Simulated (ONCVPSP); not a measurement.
# Pseudopotential generation for Sm: ONCV, PBEsol, scalar-relativistic.

Input for ONCVPSP 4.0.1:

```
# ATOM AND REFERENCE CONFIGURATION
# atsym  z   nc   nv     iexc    psfile
  Sm 62.00   10    4  -116133      upf
#
#   n    l    f
    1    0    2.00
    2    0    2.00
    2    1    6.00
    3    0    2.00
    3    1    6.00
    3    2   10.00
    4    0    2.00
    4    1    6.00
    4    2   10.00
    4    3    6.00
    5    0    2.00
    5    1    6.00
    6    0    1.75
    6    1    0.25
#
# PSEUDOPOTENTIAL AND OPTIMIZATION
# lmax
    2
#
#   l,   rc,      ep,       ncon, nbas, qcut
    0    2.65    0.00    4    7    5.80
    1    3.15    0.00    4    8    5.10
    2    2.65    0.36    3    8    3.60
#
# LOCAL POTENTIAL
# lloc, lpopt,  rc(5),   dvloc0
    4    5    2.40    1.00
#
# VANDERBILT-KLEINMAN-BYLANDER PROJECTORs
# l, nproj, debl
    0    2    2.80
    1    2    3.10
    2    2    2.70
#
# MODEL CORE CHARGE
# icmod, fcfact, rcfact
    0    0.00    0.00
#
# LOG DERIVATIVE ANALYSIS
# epsh1, epsh2, depsh
   -3.00    5.00    0.02
#
# OUTPUT GRID
# rlmax, drl
    6.00    0.01
#
# TEST CONFIGURATIONS
# ncnf
    4
# nvcnf
#   n    l    f
    4
    5    0    2.00
    5    1    6.00
    6    0    2.00
    6    1    0.00
#
    4
    5    0    2.00
    5    1    6.00
    6    0    1.00
    6    1    0.00
#
    4
    5    0    2.00
    5    1    6.00
    6    0    0.00
    6    1    0.00
#
    5
    5    0    2.00
    5    1    6.00
    6    0    0.00
    6    1    0.00
    5    2    1.00
#
```

Command:

```bash
oncvpsp.x < Sm.dat > Sm.out
```

The program printed (shortened: citation, most of the input echo, consistency checks and plot data are left out):

```
ONCVPSP  (Optimized Norm-Conservinng Vanderbilt PSeudopotential)
scalar-relativistic version 4.0.1

#   n    l    f        energy (Ha)
    1    0    2.00    -1.7147429E+03
    2    0    2.00    -2.8022656E+02
    2    1    6.00    -2.4999757E+02
    3    0    2.00    -6.1397417E+01
    3    1    6.00    -5.1949236E+01
    3    2   10.00    -3.9154357E+01
    4    0    2.00    -1.2200809E+01
    4    1    6.00    -9.0957789E+00
    4    2   10.00    -4.7412959E+00
    4    3    6.00    -1.0434670E-01
    5    0    2.00    -1.6038680E+00
    5    1    6.00    -8.6677731E-01
    6    0    1.75    -1.3931324E-01
    6    1    0.25    -4.9795066E-02

Reference configufation results
  iterations    37
  all-electron total energy (Ha)   -1.04235130D+04

Begin loop to  construct optimized pseudo wave functions
and semi-local pseudopoentials for all angular momenta

Calculating optimized projector #   1

 for l=   0

    Fraction of norm inside rc  0.984634
    Optimizing pswf for qcut=   5.80 a_B^-1,  ecut=  16.81 Ha
    Residual kinetic energy error=  2.59D-08 Ha

    Energy error per electron        Cutoff
         Ha          eV             Ha
         0.01000     0.27211        4.90
         0.00100     0.02721        8.60
         0.00010     0.00272       10.90
         0.00001     0.00027       12.86

Calculating optimized projector #   2

 for l=   0

    Fraction of norm inside rc  0.111109
    Optimizing pswf for qcut=   5.80 a_B^-1,  ecut=  16.81 Ha
    Residual kinetic energy error=  3.55D-08 Ha

    Energy error per electron        Cutoff
         Ha          eV             Ha
         0.01000     0.27211        2.39
         0.00100     0.02721        7.94
         0.00010     0.00272       10.64
         0.00001     0.00027       12.86

Calculating optimized projector #   1

 for l=   1

    Fraction of norm inside rc  0.980195
    Optimizing pswf for qcut=   5.10 a_B^-1,  ecut=  13.00 Ha
    Residual kinetic energy error=  2.98D-09 Ha

    Energy error per electron        Cutoff
         Ha          eV             Ha
         0.01000     0.27211        5.00
         0.00100     0.02721        6.71
         0.00010     0.00272        8.26
         0.00001     0.00027        9.55

Calculating optimized projector #   2

 for l=   1

    Fraction of norm inside rc  0.063721
    Optimizing pswf for qcut=   5.10 a_B^-1,  ecut=  13.00 Ha
    Residual kinetic energy error=  2.62D-09 Ha

    Energy error per electron        Cutoff
         Ha          eV             Ha
         0.01000     0.27211        3.03
         0.00100     0.02721        4.87
         0.00010     0.00272        6.42
         0.00001     0.00027        7.69

WARNING wellstate: moderately localized bound state found for n= 5 l=  2
WARNING scattering state with energy  0.05000000
WARNING will be used for the first projector

   Wellstate for l =  2  n =  6
     eigenvalue =   0.0500
     asymptotic potential =   0.5500
     half-point radius = 23.2904

   Wellstate for l =  2  n =  8
     eigenvalue =   2.7500
     asymptotic potential =   3.2500
     half-point radius =  4.8894

Calculating optimized projector #   1

 for l=   2

    Fraction of norm inside rc  0.076364
    Optimizing pswf for qcut=   3.61 a_B^-1,  ecut=   6.51 Ha
    Residual kinetic energy error=  8.99D-05 Ha

    Energy error per electron        Cutoff
         Ha          eV             Ha
         0.01000     0.27211        3.15
         0.00100     0.02721        4.92
         0.00010     0.00272        6.81
         0.00001     0.00027       28.02

Calculating optimized projector #   2

 for l=   2

    Fraction of norm inside rc  0.183132
    Optimizing pswf for qcut=   3.61 a_B^-1,  ecut=   6.51 Ha
    Residual kinetic energy error=  1.55D-02 Ha

    Energy error per electron        Cutoff
         Ha          eV             Ha
         0.01000     0.27211        6.99
         0.00100     0.02721       17.73
         0.00010     0.00272       45.41
         0.00001     0.00027       72.92

Construct Vanderbilt / Kleinmman-Bylander projectors

B matrix Hermiticity error, ll=   0
   1   2    1.0508E-04

  Orthonormal projector coefficients  2.9058E+00 -6.0422E-01

B matrix Hermiticity error, ll=   1
   1   2    3.3390E-05

  Orthonormal projector coefficients -7.1527E-01  2.4911E-01

B matrix Hermiticity error, ll=   2
   1   2   -4.5806E-05

  Orthonormal projector coefficients -1.3310E+00 -5.1822E-01

Pseudoatom total energy  -30.446347

Diagnostic tests using Vanderbilt-Kleinman-Bylander pseudopotentials
  1 or more projectors used as specified by nproj input data

   l    rcore       rmatch      e in        delta e   norm test  slope test

   0   2.6588226   2.7395502  -1.6038680   0.0000006   1.0001442   1.0001327
   0   2.6588226   2.7395502  -0.1393132   0.0000004   1.0000123   1.0000097

   1   3.1625020   3.2585224  -0.8667773   0.0000008   1.0000859   1.0000822
   1   3.1625020   3.2585224  -0.0497951   0.0000004   1.0000104   1.0000082

   2   2.6588226   2.7395502   0.0500000  -0.0000690   0.9999875   0.9999875
   2   2.6588226   2.7395502   2.7500000  -0.0002093   1.0000753   1.0000753

 Testing for bound ghosts
   n   l    E NL Schr. Eq   E Basis Diag.   E Cutoff

   1   0       -1.603867       -1.603867     27.09
   2   0       -0.139313       -0.128950     27.09

   2   1       -0.866777       -0.866776     30.54
   3   1       -0.049795       -0.035170     30.54

   3   2       -0.071699       -0.066815     48.82

 Testing for highly-localized positive-energy ghosts
       l    <radius>/rc     E Basis Diag.   E Cutoff

Test configuration 0

   n   l     f        eae           eps        diff
   1   0  2.0000-1714.74288536
   2   0  2.0000 -280.22655526
   2   1  6.0000 -249.99756844
   3   0  2.0000  -61.39741716
   3   1  6.0000  -51.94923633
   3   2 10.0000  -39.15435690
   4   0  2.0000  -12.20080866
   4   1  6.0000   -9.09577892
   4   2 10.0000   -4.74129592
   4   3  6.0000   -0.10434670
   5   0  2.0000   -1.60386805   -1.60386743    6.17D-07
   5   1  6.0000   -0.86677731   -0.86677651    8.04D-07
   6   0  1.7500   -0.13931324   -0.13931286    3.77D-07
   6   1  0.2500   -0.04979507   -0.04979471    3.53D-07

    Total energies and differences
      AE_ref= -1.04235130D+04  AE_tst= -1.04235130D+04  dif=  0.00D+00
      PS_ref= -3.04463467D+01  PS_tst= -3.04463467D+01  dif=  1.99D-13
      PSP excitation error= -1.99D-13

Test configuration 1

   n   l     f        eae           eps        diff
   1   0  2.0000-1714.73071698
   2   0  2.0000 -280.21450617
   2   1  6.0000 -249.98550770
   3   0  2.0000  -61.38553954
   3   1  6.0000  -51.93735562
   3   2 10.0000  -39.14245776
   4   0  2.0000  -12.18882821
   4   1  6.0000   -9.08376851
   4   2 10.0000   -4.72923595
   4   3  6.0000   -0.09220479
   5   0  2.0000   -1.59124531   -1.59012487    1.12D-03
   5   1  6.0000   -0.85427839   -0.85339867    8.80D-04
   6   0  2.0000   -0.13233109   -0.13224143    8.97D-05

    Total energies and differences
      AE_ref= -1.04235130D+04  AE_tst= -1.04235353D+04  dif= -2.23D-02
      PS_ref= -3.04463467D+01  PS_tst= -3.04685977D+01  dif= -2.23D-02
      PSP excitation error= -6.66D-05

Test configuration 2

   n   l     f        eae           eps        diff
   1   0  2.0000-1714.95616508
   2   0  2.0000 -280.43888387
   2   1  6.0000 -250.21002372
   3   0  2.0000  -61.60855390
   3   1  6.0000  -52.16039869
   3   2 10.0000  -39.36562733
   4   0  2.0000  -12.41236731
   4   1  6.0000   -9.30750280
   4   2 10.0000   -4.95328144
   4   3  6.0000   -0.31664111
   5   0  2.0000   -1.81823721   -1.82457373   -6.34D-03
   5   1  6.0000   -1.08067787   -1.08577436   -5.10D-03
   6   0  1.0000   -0.30927847   -0.30981478   -5.36D-04

    Total energies and differences
      AE_ref= -1.04235130D+04  AE_tst= -1.04233158D+04  dif=  1.97D-01
      PS_ref= -3.04463467D+01  PS_tst= -3.02490861D+01  dif=  1.97D-01
      PSP excitation error= -2.73D-05

Test configuration 3

   n   l     f        eae           eps        diff
   1   0  2.0000-1715.22033636
   2   0  2.0000 -280.70129655
   2   1  6.0000 -250.47262991
   3   0  2.0000  -61.86891563
   3   1  6.0000  -52.42080051
   3   2 10.0000  -39.62621867
   4   0  2.0000  -12.67341177
   4   1  6.0000   -9.56881002
   4   2 10.0000   -5.21499389
   4   3  6.0000   -0.57832354
   5   0  2.0000   -2.08300635   -2.09903463   -1.60D-02
   5   1  6.0000   -1.34324387   -1.35584476   -1.26D-02

    Total energies and differences
      AE_ref= -1.04235130D+04  AE_tst= -1.04229120D+04  dif=  6.01D-01
      PS_ref= -3.04463467D+01  PS_tst= -2.98447200D+01  dif=  6.02D-01
      PSP excitation error= -5.81D-04

Test configuration 4

   n   l     f        eae           eps        diff
   1   0  2.0000-1714.89345345
   2   0  2.0000 -280.37375943
   2   1  6.0000 -250.14491826
   3   0  2.0000  -61.54556888
   3   1  6.0000  -52.09738333
   3   2 10.0000  -39.30220135
   4   0  2.0000  -12.34850209
   4   1  6.0000   -9.24325318
   4   2 10.0000   -4.88821569
   4   3  6.0000   -0.25111984
   5   0  2.0000   -1.74914536   -1.75060581   -1.46D-03
   5   1  6.0000   -1.01580626   -1.01604163   -2.35D-04
   5   2  1.0000   -0.21990994   -0.21889457    1.02D-03

    Total energies and differences
      AE_ref= -1.04235130D+04  AE_tst= -1.04232656D+04  dif=  2.47D-01
      PS_ref= -3.04463467D+01  PS_tst= -3.02000792D+01  dif=  2.46D-01
      PSP excitation error=  1.12D-03
```

The run took about 4.7 s on one core of a shared server CPU.
